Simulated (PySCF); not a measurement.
NICS in rings of unrelated molecules.

Probes without a nucleus sit at each ring's centroid and 1 Å off its mean plane on both sides; NICS is minus the shielding there, NICSzz its component along the normal. Level: GIAO PBE0/pcSseg-1 (PySCF, non-relativistic, gas phase) on the GFN2-xTB geometries, one conformer each. Atom numbers follow the mapped SMILES.

Question: Order these rings by mean NICS(1)zz, lowest (most negative) first (ppm).
A. ring N2–C3–C4–C5–C10 in `[CH3:1][n:2]1[cH:3][cH:4][c:5]([C:6]([F:7])([F:8])[F:9])[cH:10]1`
B. ring C5–C6–C7–C8–C9–C10 in `[CH2:1]=[CH:2][CH2:3][CH+:4][c:5]1[cH:6][cH:7][cH:8][cH:9][cH:10]1` (charge +1)
C. ring C5–S6–C7–C8–C9–S10 in `[F:1][CH:2]([F:3])[O:4][CH:5]1[S:6][CH2:7][CH2:8][CH2:9][S:10]1`
D. ring C2–C3–Si4–C5 in `[SiH3:1][C:2]1=[CH:3][SiH2:4][C@H:5]1[CH2:6][CH2:7][Cl:8]`
E. ring C6–C7–C8–N9–C10 in `[F:1][C:2]([F:3])=[C:4]([F:5])[C@H:6]1[CH2:7][CH:8]=[N:9][CH2:10]1`
F. ring C4–C5–C6–C7–C8–N9 in `[CH:1]1=[CH:2][C:3]([c:4]2[cH:5][cH:6][cH:7][cH:8][n:9]2)=[CH:10][SiH2:11]1`
G. ring C2–C3–C4–C10 in `[CH2:1]=[C:2]1[CH2:3][C@:4]([C:5]#[N:6])([CH:7]([F:8])[F:9])[C:10]1=[CH2:11]`

Answer: A (-28.1), F (-25.9), B (-23.8), E (-5.2), G (1.1), C (3.9), D (5.2).

```json
{"SMILES": "Cn1ccc(C(F)(F)F)c1", "ring": "5-membered ring with N; formal bonds all aromatic", "NICS(0)": "-13.9", "NICS(1)": "-10.9", "NICS(1)zz": "-28.1", "HOMA": "0.92", "rms pucker (Å)": "0.00", "ring atoms with four or more neighbours": "0"}
{"SMILES": "C1=CC(c2ccccn2)=C[SiH2]1", "ring": "6-membered ring with N; formal bonds all aromatic", "NICS(0)": "-6.4", "NICS(1)": "-10.5", "NICS(1)zz": "-25.9", "HOMA": "0.99", "rms pucker (Å)": "0.00", "ring atoms with four or more neighbours": "0"}
{"SMILES": "C=CC[CH+]c1ccccc1", "ring": "6-membered carbocycle; formal bonds all aromatic", "NICS(0)": "-6.2", "NICS(1)": "-9.9", "NICS(1)zz": "-23.8", "HOMA": "0.94", "rms pucker (Å)": "0.00", "ring atoms with four or more neighbours": "0"}
{"SMILES": "FC(F)=C(F)[C@H]1CC=NC1", "ring": "5-membered ring with N; formal bonds 1 double, 4 single", "NICS(0)": "-1.9", "NICS(1)": "-3.5", "NICS(1)zz": "-5.2", "HOMA": "–", "rms pucker (Å)": "0.04", "ring atoms with four or more neighbours": "3"}
{"SMILES": "C=C1C[C@](C#N)(C(F)F)C1=C", "ring": "4-membered carbocycle; formal bonds all single", "NICS(0)": "2.7", "NICS(1)": "-1.6", "NICS(1)zz": "1.1", "HOMA": "–", "rms pucker (Å)": "0.00", "ring atoms with four or more neighbours": "2"}
{"SMILES": "FC(F)OC1SCCCS1", "ring": "6-membered ring with 2 S; formal bonds all single", "NICS(0)": "-3.5", "NICS(1)": "-2.3", "NICS(1)zz": "3.9", "HOMA": "–", "rms pucker (Å)": "0.32", "ring atoms with four or more neighbours": "4"}
{"SMILES": "[SiH3]C1=C[SiH2][C@H]1CCCl", "ring": "4-membered ring with Si; formal bonds 1 double, 3 single", "NICS(0)": "3.9", "NICS(1)": "-1.8", "NICS(1)zz": "5.2", "HOMA": "–", "rms pucker (Å)": "0.01", "ring atoms with four or more neighbours": "2"}
```

NICS(0) gives another order. The isotropic NICS(1) gives another order. HOMA uses Krygowski's 1993 parameters; it is left out where a ring has a four-coordinate atom, a triple bond, no multiple bond or a kind of bond without parameters. NICS(1) and NICS(1)zz are means over the two faces.

Timing: 7 timed runs behind this (PBE0/pcSseg-1 NMR shielding; inputs of 16 to 21 atoms) took 30 s to 3.5 min of wall time each (median 46 s), on one thread of Arm Neoverse N1 or Intel Xeon at 2.5 GHz (where recorded). Some hosts were shared, so the times are rough.
